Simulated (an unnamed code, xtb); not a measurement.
One start, two levels: [Al(OH)4]− (intended: SMILES [OH][Al-]([OH])([OH])[OH]), all coordinates scaled by 1.25.

```xyz
9

Al    -0.0075     0.0325     0.0391
O      0.1427     0.9188    -1.9570
H     -0.2213     0.3178    -2.9099
O      0.4378     1.6348     1.4537
H     -0.1592     2.6501     1.3387
O     -2.0165    -0.8078     0.2519
H     -2.1360    -1.8351     0.8314
O      1.4120    -1.5949     0.3860
H      2.5480    -1.3161     0.5661
```
Charge -1, spin multiplicity 1.

With GFN2-xTB (xtb 6.7.1) the first stationary point (minimum) lies 152.3 kcal/mol below the start; the intended bonds are there.

Q: What does PBE0/def2-TZVPD, restricted (unnamed code) give from the same start?

A: The same connectivity: the first stationary point (minimum) lies 179.6 kcal/mol below the start; the intended bonds are there; point group S4.
Bonds (Å): Al1–O2 1.772, Al1–O4 1.772, Al1–O6 1.772, Al1–O8 1.772, O2–H3 0.957, O4–H5 0.957, O6–H7 0.957, O8–H9 0.957; angles (°): O2–Al1–O4 105.8, O2–Al1–O6 105.8, O2–Al1–O8 117.0, O4–Al1–O6 117.0, O4–Al1–O8 105.8, O6–Al1–O8 105.8, Al1–O2–H3 111.8, Al1–O4–H5 111.9, Al1–O6–H7 111.9, Al1–O8–H9 111.8.  Bonds are judged by distance (1.2 times the sum of covalent radii, 1.32 for bridging hydrogen, 1.5 where pieces are held stiffly; atoms across a flat four-ring of two O, N, S or halogen bridges, and doubly bridged s-block atoms, are not joined).
